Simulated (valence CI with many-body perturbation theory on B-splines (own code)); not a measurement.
Values are calculated unless marked as measured or tabulated.
Rf⁹⁹⁺: what the settings do

Level of theory: configuration interaction combined with many-body perturbation theory (CI+MBPT): three valence electrons over a frozen Dirac-Fock core [He], radial functions for each j: 6 s, 6 p, 5 d, 3 f, 1 g, with the one-electron correlation potential Σ1 (screened to all orders), the two-electron term Σ2, the three-electron term Σ3, Breit, model QED; selected single and double excitations, second order for the rest, scaled by the run's own slope (own B-spline code, finite nucleus).

No measured spectrum was set against this ion. As an estimate, large intervals hold to a few tenths of a per cent, small ones and those within an open d or f shell to about a per cent.

The reference run has the lowest level (2s^2 2p1/2) J=1/2 and an ionisation energy of 43378.6 eV. Its largest variational space holds 3110 state functions.

Levels are named by their leading jj configuration (3d3/2^4 stands for four electrons in 3d with j = 3/2), which in mixed levels can hold well under half, so a name can repeat and another be missing. Letters in brackets count levels of one name in rising energy.

Changed runs:
A. correlating orbitals by l 3 3 3 2 1 → 4 5 5 0 3
B. box radius (bohr) 0.58368 → 0.88
C. scale of Σ1 1 → 0
D. cutoff of virtual states (hartree) 21632 → 1734 (bad on purpose)

Excitation energies of the reference run in eV, and shifts in cm⁻¹:

| Level | Reference | A | B | C | D |
| --- | --- | --- | --- | --- | --- |
| (2s 2p1/2^2) J=1/2 | 498 | +470 | -2.9 | +6049 | +1080 |
| (2s^2 2p3/2) J=3/2 | 7625 | -334 | -13 | -5823 | -9075 |
| (2s 2p1/2 2p3/2) J=3/2 [a] | 7968 | -841 | -15 | +160 | -8410 |
| (2s 2p1/2 2p3/2) J=5/2 | 8008 | -356 | -15 | +175 | -9439 |
| (2s 2p1/2 2p3/2) J=3/2 [b] | 8140 | +812 | -15 | +166 | -8574 |
| (2s 2p1/2 2p3/2) J=1/2 | 8144 | +299 | -16 | +168 | -8899 |
| (2p1/2^2 2p3/2) J=3/2 | 8643 | +388 | -15 | +6102 | -6575 |
| (2s 2p3/2^2) J=5/2 | 15618 | -828 | -27 | -5785 | -16398 |
| (2s 2p3/2^2) J=1/2 | 15800 | +401 | -27 | -5798 | -14795 |
| (2s 2p3/2^2) J=3/2 | 15801 | +700 | -27 | -5790 | -15670 |
| (2p1/2 2p3/2^2) J=3/2 | 16179 | -556 | -26 | +326 | -15308 |
| (2p1/2 2p3/2^2) J=5/2 | 16195 | +148 | -26 | +331 | -15252 |
| Ionisation energy (eV) | 43378.6 | -0.2 | -0.0018 | -1.0 | -1.8 |

Cost: 5 timed runs behind this took 2.6 to 2.9 s of wall time each (median 2.7 s), on one thread of AMD EPYC 9R45 (Zen 5). The hosts were shared with other jobs, which can slow a run.
